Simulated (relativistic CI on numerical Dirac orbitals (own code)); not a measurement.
Radial Dirac CI calculation of As²⁵⁺.

Command:

```sh
python run_levels.py task.json out
```

Input:

```
atom As  Z=33  charge=25  electrons=8
nucleus A=75  rms_radius_fm=4.0968
hamiltonian dirac-coulomb  breit=on  qed=on  c_scale=1
orbitals kli  potential=per-configuration
slater_scale 1
correlation none
mixing on
grid step=0.0125 r_max=4.4
scf mixing=0.4 start=bare max_iterations=20 tolerance=1e-06 node_fill=0.05
configurations
  [He] 2s2 2p4
  [He] 2s 2p5
end
```

Output:

```
SCF 1: [He] 2s2 2p4
 iter      energy (Ha)   residual   last orbital (Ha)
    1     -1741.120821   3.41e+00   -136.62198
    2     -1746.414963   2.07e+00   -119.66317
    3     -1749.223177   9.79e-02    -95.86772
    4     -1749.239348   1.99e-02    -96.66689
    5     -1749.239901   2.53e-04    -96.49565
    6     -1749.239902   3.03e-05    -96.49420
    7     -1749.239902   7.41e-07    -96.49403
SCF 2: [He] 2s 2p5
 iter      energy (Ha)   residual   last orbital (Ha)
    1     -1734.104064   3.48e+00   -136.62198
    2     -1739.881067   2.11e+00   -119.32571
    3     -1742.935421   8.84e-02    -95.34973
    4     -1742.950840   1.79e-02    -95.95216
    5     -1742.951310   3.61e-04    -95.81133
    6     -1742.951310   3.80e-05    -95.80956
    7     -1742.951310   7.02e-07    -95.80929
orbital energies (Ha): 1s -484.9258  2s -102.5795  2p1/2 -97.9874  2p3/2 -96.4940
configuration averages (Ha): Dirac-Coulomb, Breit, QED
  2s2 2p4                      -1749.239902    0.813267    0.701645
  2s 2p5                       -1742.951310    0.828181    0.665060
levels: no., configuration, term, J, E (cm-1), weight
   1 2s2 2p4                3P   2                0.0  0.82
   2 2s2 2p4                3P   0           150597.4  0.61
   3 2s2 2p4                3P   1           281179.9  1.00
   4 2s2 2p4                1D   2           377850.7  0.82
   5 2s2 2p4                1S   0           753080.6  0.61
   6 2s 2p5                 3P*  2          1411991.5  1.00
   7 2s 2p5                 3P*  1          1561077.8  0.86
   8 2s 2p5                 3P*  0          1724641.0  1.00
   9 2s 2p5                 1P*  1          1982128.7  0.86
lowest total energy -1748.829597 Ha
end: converged
```

Against the reference input this run has: SCF tolerance 1e-06, start potential bare, iteration limit 20. The reference run ends at -1748.829597 Ha with Breit and QED terms. The change (SCF tolerance 1e-06, start potential bare, iteration limit 20) leaves the energy and the levels as they were.

Run time about 0.072 s of CPU on one thread of Neoverse-N1 (shared host).
